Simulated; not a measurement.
Species: Sm53+. Configuration: 2s2 2p5 3p2 (not the ground configuration). Method: scalar-relativistic Kohn-Sham, PBE, spin-unpolarised, spherical densities, finite nucleus; Fermi nuclear charge, rms radius 5.0819 fm; computed with a radial shooting solver on a logarithmic mesh with Libxc functionals.

Unscreened Slater integrals over Kohn-Sham orbitals (cm^-1).

integral,value
"F0(3p,3p)",931230
"F2(3p,3p)",465770
"F0(3p,2p)",1227900
"F2(3p,2p)",323320
"G0(3p,2p)",128130
"G2(3p,2p)",143180
"F0(3p,2s)",1188600
"G1(3p,2s)",102770
"F0(2p,2p)",2477300
"F2(2p,2p)",1179200
"F0(2p,2s)",2268700
"G1(2p,2s)",1276000
"F0(2s,2s)",2139100

Derived for the open shells (J is the average intra-shell exchange parameter used in DFT+U). 2p: J = F2/5 = 235800 cm^-1. 3p: J = F2/5 = 93150 cm^-1.

Run time: the calculation behind this took 0.04 s of wall time on one thread (processor not recorded).
